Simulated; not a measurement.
A geometry optimisation was started from the structure below. N(SiH3)3, start shape: pyramidal, angles summing to 284°.

```xyz
13

N      0.0000     0.0000     1.1229
Si     1.6326     0.0000     0.1028
H      2.7908     0.0000     1.0241
H      1.6819    -1.2082    -0.7506
H      1.6819     1.2082    -0.7506
Si    -0.8163     1.4138     0.1028
H      0.0635     1.7767    -1.0307
H     -2.1248     0.9567    -0.4161
H     -1.0160     2.5967     0.9696
Si    -0.8163    -1.4138     0.1028
H      0.0635    -1.7767    -1.0307
H     -1.0160    -2.5967     0.9696
H     -2.1248    -0.9567    -0.4161
```
Charge 0, spin multiplicity 1.

Level of theory: B3LYP (VWN5)-D3(BJ)/def2-TZVP, restricted as run.

After 20 energy evaluations the energy has fallen by 244.9 kJ/mol and the intended bonds are there, in a shape that is trigonal planar. The end point (Cs): first-order saddle, 72i cm⁻¹. The lowest imaginary mode moves mainly H8, H13, H11, H7, H9. The symmetry of the start probably held the run here.
Displaced along the imaginary mode, the structure relaxes by a further 2.10 kJ/mol and now the bonds are those of the previous point, in a shape that is trigonal planar (now against before: another conformation, H–Si–N–Si torsions 0/1/60° against 27/29/36°). The end point (C3h): minimum.

Final distances N1–Si2 1.740 Å, N1–Si6 1.740 Å, N1–Si10 1.740 Å; angles at N1 120, 120, 120°.

Bonds are judged by distance (1.2 times the sum of covalent radii, 1.32 for bridging hydrogen, 1.5 where pieces are held stiffly; atoms across a flat four-ring of two O, N, S or halogen bridges, and doubly bridged s-block atoms, are not joined).
